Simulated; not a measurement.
Isolated molecules relaxed with PBE0-D4/def2-TZVP; ΔE leaves out vibrations. CBS: MP2 limit from def2 TZ/QZ plus the TZ coupled-cluster correction, frozen cores. This one scheme is used for every species. Functionals use def2-TZVPP. def2 core potentials past Kr. For Sn outer-core shells are correlated without core-valence functions, which leaves a few kJ/mol of doubt a bond. One conformer a species, not always the lowest.

`B[CH2][SnH2][F]` + `OC(F)(F)F` → `[F][SnH2][O]C(F)(F)F` + `BC`  (ligand exchange at the Sn–C bond)

`B[CH2][SnH2][F]`:

Z-matrix (Å, degrees):
```
Sn
C 1 2.177
B 1 2.821 2 32.2
F 1 1.925 2 102.5 3 -106.2
H 1 1.703 2 110.6 3 142.1
H 1 1.701 2 117.9 3 8.2
H 2 1.092 1 100.4 3 121.2
H 2 1.090 1 104.1 3 -122.6
H 3 1.198 1 105.2 2 -117.2
H 3 1.199 1 108.8 2 114.4
```

`OC(F)(F)F`:

```xyz
6

O     0.664   -0.328    0.801
C    -0.139   -0.098   -0.248
F    -1.363    0.297    0.128
F    -0.252   -1.214   -0.942
F     0.340    0.860   -1.053
H     0.751    0.483    1.315
```

`[F][SnH2][O]C(F)(F)F`:

```xyz
9

F    -0.842    1.565   -1.917
Sn   -1.201    0.001   -0.888
O    -0.208    0.326    0.804
C     1.040   -0.055    0.979
F     1.140   -1.370    1.263
F     1.606    0.609    1.981
F     1.801    0.143   -0.122
H    -2.814    0.095   -0.400
H    -0.522   -1.313   -1.701
```

`BC`:

```xyz
7

B    -0.436   -0.757   -0.103
C     0.345    0.576    0.001
H    -1.623   -0.764   -0.266
H     0.120   -1.809    0.043
H    -0.113    1.425   -0.511
H     0.299    0.815    1.078
H     1.407    0.513   -0.243
```

```csv
level,ΔE (eV)
PBE-D4,-0.20
ωB97X-V,-0.34
```

Problem. What does CCSD(T)/CBS give? (An estimate is asked.)

Solution. The program gave: -0.24 eV. The listed levels differ from it by 0.04, -0.10 eV.

Largest T1 diagnostic among the species: 0.013.

In def2-TZVPP, CCSD(T) changes the Hartree–Fock value by +0.22 eV (the triples alone add +0.02 eV) and MP2 changes it by +0.26 eV.

CCSD(T)/CBS has its own doubt, a few kJ/mol and more with outer-core shells, so smaller differences from it don't rank the levels.

Wall-clock times of runs on species here (6 to 10 atoms): PBE-D4/def2-TZVPP single point (4 runs), 1.2 to 4.3 s each on 2 to 4 threads; wB97X-V/def2-TZVPP single point (4 runs), 3.7 to 14 s each on 2 to 4 threads; PBE0-D4/def2-TZVP relaxation (4 runs), 12 s to 2.4 min each on 2 to 4 threads, plus one NVIDIA H100 GPU for one of the runs; PBE0-D4/def2-TZVP vibrational analysis (2 runs), 38 to 60 s each on 2 threads. They ran on AMD EPYC 7R13 or Intel Xeon 6975P-C (where recorded). Some hosts and some GPUs were shared, so the times are rough. The program was a development build.
